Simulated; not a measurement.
Molecular dynamics of C2H6B2

Input:

```yaml
crystal:
  periodic: [false, false, false]
  atoms:
    - { symbol: B, position_ang: [-1.168467, 1.604382, -0.283226] }
    - { symbol: C, position_ang: [0.004428, 0.675333, 0.130038] }
    - { symbol: C, position_ang: [0.019028, -0.682082, -0.140438] }
    - { symbol: B, position_ang: [1.183461, -1.615639, 0.28676] }
    - { symbol: H, position_ang: [-2.087013, 1.147229, -0.867653] }
    - { symbol: H, position_ang: [-1.153749, 2.755106, -0.019632] }
    - { symbol: H, position_ang: [0.883493, 1.081716, 0.672777] }
    - { symbol: H, position_ang: [-0.860233, -1.087576, -0.683544] }
    - { symbol: H, position_ang: [1.150685, -2.77245, 0.053016] }
    - { symbol: H, position_ang: [2.111466, -1.157119, 0.854903] }
basis:
  gaussian: { orbitals: STO-3G }
hamiltonian:
  xc: pbe
  dispersion: d4
md:
  timestep: 0.25
  n_steps: 300
  ensemble: nvt_langevin
  temperature: 700.0
  initial_velocities: maxwell_boltzmann
  seed: 564634
  friction: 0.02
  temperature_schedule:
    - { n_steps: 75, end_temperature: 700.0 }
    - { n_steps: 225, end_temperature: 1400.0 }
scf:
  lower_state_search: "off"
```

Launched with:

```bash
$ dft run input.yaml --threads 1 --pin off --max-ram 2048MiB --backend cpu --events-out ev --progress --plain --runs-dir out
```

It starts from a relaxed structure.

Output, in part (step lines, the closing report, with atoms numbered from 0):

```
md step     0: t =     0.00 fs  T =   630.0 K (target 700.0 K)  F+E_penalty+E_count = -3474.32818314 eV  E_kin = 0.814338 eV  (11 SCF iters)
md step     1: t =     0.25 fs  T =   649.0 K (target 700.0 K)  F+E_penalty+E_count = -3474.32423255 eV  E_kin = 0.838922 eV  (13 SCF iters)
md step     2: t =     0.50 fs  T =   642.8 K (target 700.0 K)  F+E_penalty+E_count = -3474.31224317 eV  E_kin = 0.830821 eV  (13 SCF iters)
md step     3: t =     0.75 fs  T =   630.1 K (target 700.0 K)  F+E_penalty+E_count = -3474.29294496 eV  E_kin = 0.814476 eV  (13 SCF iters)
md step     4: t =     1.00 fs  T =   570.9 K (target 700.0 K)  F+E_penalty+E_count = -3474.26845716 eV  E_kin = 0.737991 eV  (13 SCF iters)
md step     5: t =     1.25 fs  T =   510.6 K (target 700.0 K)  F+E_penalty+E_count = -3474.24013034 eV  E_kin = 0.660060 eV  (13 SCF iters)
md step     6: t =     1.50 fs  T =   496.3 K (target 700.0 K)  F+E_penalty+E_count = -3474.20970883 eV  E_kin = 0.641502 eV  (13 SCF iters)
md step     7: t =     1.75 fs  T =   479.7 K (target 700.0 K)  F+E_penalty+E_count = -3474.17829676 eV  E_kin = 0.619998 eV  (13 SCF iters)
[... lines left out ...]
Total energy: -3473.41144800 eV, -127.6455163510 hartree
Atom 0 at    -1.298884     1.597247    -0.052112 Å, force    -1.007138     1.045005     2.135460 eV/Å
Atom 1 at    -0.077207     0.682437    -0.241745 Å, force    -2.331896    -4.556618     0.810334 eV/Å
Atom 2 at    -0.036749    -0.754773    -0.028624 Å, force     0.489131     1.568576     0.646981 eV/Å
Atom 3 at     1.191105    -1.789825     0.124633 Å, force     1.107094     3.140673    -2.502948 eV/Å
Atom 4 at    -2.005777     1.459576     0.986127 Å, force     0.815106    -0.097297    -1.835726 eV/Å
Atom 5 at    -1.471825     2.648102    -0.646633 Å, force     0.207122    -1.098668     0.086772 eV/Å
Atom 6 at     0.795542     1.128728    -0.595285 Å, force     2.818559     1.190513    -1.038824 eV/Å
Atom 7 at    -0.981139    -1.220349     0.359347 Å, force    -0.000062     0.506362    -0.347717 eV/Å
Atom 8 at     0.950441    -2.619953     0.876170 Å, force     0.199907    -1.123704     0.680273 eV/Å
Atom 9 at     2.315772    -1.608375    -0.491289 Å, force    -2.297823    -0.574841     1.365394 eV/Å
Dipole moment:    -0.005752    -0.039985    -0.052620 e Å
```

The steps, from the saved trajectory:

```tsv
time (fs)	T (K)	potential energy less start (eV)
0.0	630	0.000
2.5	479	0.219
5.0	459	0.297
7.5	451	0.475
10.0	576	0.333
12.5	491	0.303
15.0	449	0.434
17.5	496	0.408
20.0	554	0.411
22.5	517	0.380
25.0	328	0.493
27.5	418	0.512
30.0	498	0.536
32.5	605	0.511
35.0	712	0.407
37.5	579	0.550
40.0	586	0.576
42.5	423	0.618
45.0	604	0.503
47.5	721	0.546
50.0	547	0.662
52.5	732	0.661
55.0	545	0.837
57.5	819	0.454
60.0	804	0.595
62.5	838	0.480
65.0	892	0.588
67.5	758	0.760
70.0	736	0.928
72.5	616	1.046
75.0	990	0.917
```

All steps were run. The schedule's set-point averaged 1167 K over the second half and the system 681 K, so it lags behind the ramp. A run of 0.075 ps of so small a system gives no equilibrium averages. Limits of this set-up: minimal basis.

The same pairs are bonded in the first frame and the last. Pairs count as bonded within 1.25 times the sum of covalent radii (0.12 Å more for H–H).

Last frame:

```xyz
10
Properties=species:S:1:pos:R:3
B -1.299 1.597 -0.052
C -0.077 0.682 -0.242
C -0.037 -0.755 -0.029
B 1.191 -1.790 0.125
H -2.006 1.460 0.986
H -1.472 2.648 -0.647
H 0.795 1.129 -0.595
H -0.981 -1.220 0.359
H 0.950 -2.620 0.876
H 2.316 -1.608 -0.491
```

Run time: 3.7 min on 1 thread of Arm Neoverse V2 (shared host), peak memory 0.08 GiB.
